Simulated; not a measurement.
A set of 12 reactions (redistribution), with CCSD(T)/CBS values in kJ/mol:

| reaction | ΔE |
| --- | --- |
| `O[B](Cl)[GaH2]` + `OB[SiH3]` → `O[BH][GaH2]` + `OB([SiH3])Cl` | 5.4 |
| `C[SiH](Cl)Cl` + `[F][Ge]([F])([F])[c]1ccccc1` → `C[Si](Cl)(Cl)c1ccccc1` + `[F][GeH]([F])[F]` | -2.3 |
| `O[B](Cl)[GaH2]` + `[CH3][Al]([F])[CH2]F` → `FC[B](Cl)[GaH2]` + `[CH3][Al]([OH])[F]` | -32.3 |
| `CB(N)[SiH2]C#N` + `[F][GaH][Cl]` → `CB(N)[SiH2]Cl` + `N#[C][GaH][F]` | 32.1 |
| `C[BH][GeH2][SiH3]` + `NC[S][GeH3]` → `CB[S][GeH3]` + `N[CH2][GeH2][SiH3]` | -112.3 |
| `[Cl][Ga-]1([Cl])[O]C=CC=[O+]1` + `OB(O)Cl` → `[OH][Ga]([Cl])[Cl]` + `O[B-]1(Cl)OC=CC=[O+]1` | 112.4 |
| `CB(Cl)Br` + `CS[SiH2][GeH3]` → `CSB(C)Br` + `Cl[SiH2][GeH3]` | -40.2 |
| `N[Si](N)(F)Cl` + `F[CH2][GaH][F]` → `N[Si](N)(F)CF` + `[F][GaH][Cl]` | -20.1 |
| `ClC[SiH2][TeH]` + `Cl[SiH2][SeH]` → `[SeH][SiH2][TeH]` + `ClC[SiH2]Cl` | -4.9 |
| `[Cl][Ga-]1([Cl])[O]C=CC=[O+]1` + `[CH3][Al]([CH3])[Cl]` → `[CH3][Ga]([Cl])[Cl]` + `[CH3][Al-]1([Cl])[O]C=CC=[O+]1` | -108.6 |
| `C[BH][GeH2][SiH3]` + `[SiH3]Cl` → `[SiH3][GeH2][Cl]` + `CB[SiH3]` | 44.9 |
| `NC[SiH2]Cl` + `N[Si@@H](Cl)[C@H](O)F` → `NC[SiH](Cl)Cl` + `N[SiH2]C(O)F` | 3.5 |

Gas-phase electronic energies from the program, PBE0-D4/def2-TZVP geometries. CCSD(T)/CBS is the MP2 limit (def2-TZVPP, def2-QZVPP) plus CCSD(T) − MP2 in def2-TZVPP, frozen cores. This one scheme is used for every species. DFT in def2-TZVPP. B3LYP here is the variant with VWN-RPA as its local correlation; programs differ in this. Elements past krypton have def2 core potentials. For Br, Ga, Ge, Se, Te outer-core shells are correlated without core-valence functions, which leaves a few kJ/mol of doubt a bond. Scalar relativity is left out up to krypton. Each species was taken in one conformer, which may not be the lowest.

Q: Give the mean, mean absolute and largest difference (level minus CCSD(T)/CBS, kJ/mol) for: PBE-D4, r2SCAN-D4, B3LYP-D4, ωB97X-V, ωB97M-V, r2SCAN, HF/def2-TZVPP, CCSD/def2-TZVPP, CCSD(T)/def2-TZVPP, HF/def2-QZVPP, MP2/def2-QZVPP, SCS-MP2/def2-QZVPP, HF/CBS(def2), CCSD/CBS(def2). (Estimate.)

A: The calculation gave: 
```json
{"level": "PBE-D4", "mean": "0.0", "mean absolute": "4.9", "largest": "11.3"}
{"level": "r2SCAN-D4", "mean": "0.0", "mean absolute": "2.3", "largest": "6.6"}
{"level": "B3LYP-D4", "mean": "0.1", "mean absolute": "2.9", "largest": "-9.6"}
{"level": "ωB97X-V", "mean": "-0.1", "mean absolute": "2.3", "largest": "-9.7"}
{"level": "ωB97M-V", "mean": "-0.3", "mean absolute": "1.9", "largest": "6.0"}
{"level": "r2SCAN", "mean": "0.1", "mean absolute": "2.2", "largest": "6.6"}
{"level": "HF/def2-TZVPP", "mean": "2.5", "mean absolute": "8.2", "largest": "31.3"}
{"level": "CCSD/def2-TZVPP", "mean": "0.7", "mean absolute": "3.3", "largest": "8.7"}
{"level": "CCSD(T)/def2-TZVPP", "mean": "0.3", "mean absolute": "2.7", "largest": "9.9"}
{"level": "HF/def2-QZVPP", "mean": "2.1", "mean absolute": "7.9", "largest": "30.5"}
{"level": "MP2/def2-QZVPP", "mean": "-1.2", "mean absolute": "2.3", "largest": "-6.3"}
{"level": "SCS-MP2/def2-QZVPP", "mean": "-0.6", "mean absolute": "1.8", "largest": "-4.7"}
{"level": "HF/CBS(def2)", "mean": "2.1", "mean absolute": "7.9", "largest": "30.4"}
{"level": "CCSD/CBS(def2)", "mean": "0.3", "mean absolute": "1.3", "largest": "3.7"}
```

The largest T1 diagnostic in the set is 0.017, for `O[B-]1(Cl)OC=CC=[O+]1` (customary mark 0.02).

CCSD(T)/CBS is a level of theory with its own doubt, and the functionals carry their triple-zeta basis error, so these figures describe this set and don't rank the functionals.

Wall-clock times of runs on species here (4 to 18 atoms): PBE-D4/def2-TZVPP single point (44 runs), 1 to 15 s each on 2 to 8 threads, plus one NVIDIA H100 GPU for 4 of the runs; B3LYP-D4/def2-TZVPP single point (44 runs), 1.6 to 19 s each on 2 to 8 threads, plus one NVIDIA H100 GPU for 4 of the runs; B97M-V/def2-TZVPP single point (33 runs), 2.8 to 29 s each on 2 to 8 threads, plus one NVIDIA H100 GPU for 4 of the runs; CCSD(T)/def2-QZVPP single point (2 runs), 14 to 24 s each on 2 threads, plus one NVIDIA H100 GPU for one of the runs; PBE0-D4/def2-TZVP relaxation (44 runs), 5.5 s to 3 min each on 2 to 8 threads, plus one NVIDIA H100 GPU for 4 of the runs; PBE0-D4/def2-TZVP vibrational analysis (32 runs), 13 s to 5.9 min each on 2 to 8 threads, plus one NVIDIA H100 GPU for 3 of the runs. They ran on various AMD EPYC, Arm Neoverse and Intel Xeon processors (where recorded). Some hosts and some GPUs were shared, so the times are rough. The program was a development build.
